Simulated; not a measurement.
Reactions of `C[O][Al]([CH3])[F]`.

Gas-phase electronic energies from the program, PBE0-D4/def2-TZVP geometries. CCSD(T)/CBS is the MP2 limit (def2-TZVPP, def2-QZVPP) plus CCSD(T) − MP2 in def2-TZVPP, frozen cores. This one scheme is used for every species, atoms too. Open shells (•) are unrestricted, without spin–orbit coupling. Spin–orbit coupling would lower the free atoms: a little for Al, C, F, O. def2 core potentials past Kr. For Br, I, Sn outer-core shells are correlated without core-valence functions, so the limit isn't a true one: a few kJ/mol of doubt a bond, and 10 to 20 or more in all where bonds break to atoms. Scalar relativity is left out up to krypton. Each species was taken in one conformer, which may not be the lowest.

Q: Order these by ΔE at CCSD(T)/CBS, lowest first. (Best estimate.)
A. `C[O][Al]([CH3])[F]` + H₂ → `C[O][AlH][F]` + CH₄
B. `C[O][Al]([CH3])[F]` + `[Cl][SnH]([Cl])[Cl]` → `[CH3][Sn]([Cl])([Cl])[Cl]` + `[CH3][Al]([OH])[F]`
C. `C[O][Al]([CH3])[F]` + HBr → `C[O][Al]([F])[Br]` + CH₄
D. `C[O][Al]([CH3])[F]` + H₂O → `C[O][Al]([OH])[F]` + CH₄
E. `C[O][Al]([CH3])[F]` + H₂O → `C[O][Al]([CH3])[OH]` + H–F
F. `C[O][Al]([CH3])[F]` → Al• + 2 C• + F• + 6 H• + O•
G. `C[O][Al]([CH3])[F]` + `COCI` → `C[O][Al]([F])[O]C` + `CCI`

A: C (-156.4 kJ/mol), G (-140.4 kJ/mol), D (-127.2 kJ/mol), B (-115.1 kJ/mol), A (-19.9 kJ/mol), E (+53.9 kJ/mol), F (+4297.9 kJ/mol).

Largest T1 diagnostic: 0.018, for Al•.

Wall-clock times of runs on species here (2 to 12 atoms): PBE0-D4/def2-TZVPP single point (16 runs), 0.05 to 4.3 s each; MP2/def2-QZVPP single point (10 runs), 7.5 to 25 s each; PBE0-D4/def2-TZVP relaxation (16 runs), 0.15 to 68 s each; PBE0-D4/def2-TZVP vibrational analysis (16 runs), 0.15 s to 4 min each. They ran on 2 to 4 threads of various AMD EPYC, Arm Neoverse and Intel Xeon processors (where recorded). Some hosts were shared, and the program was a development build.
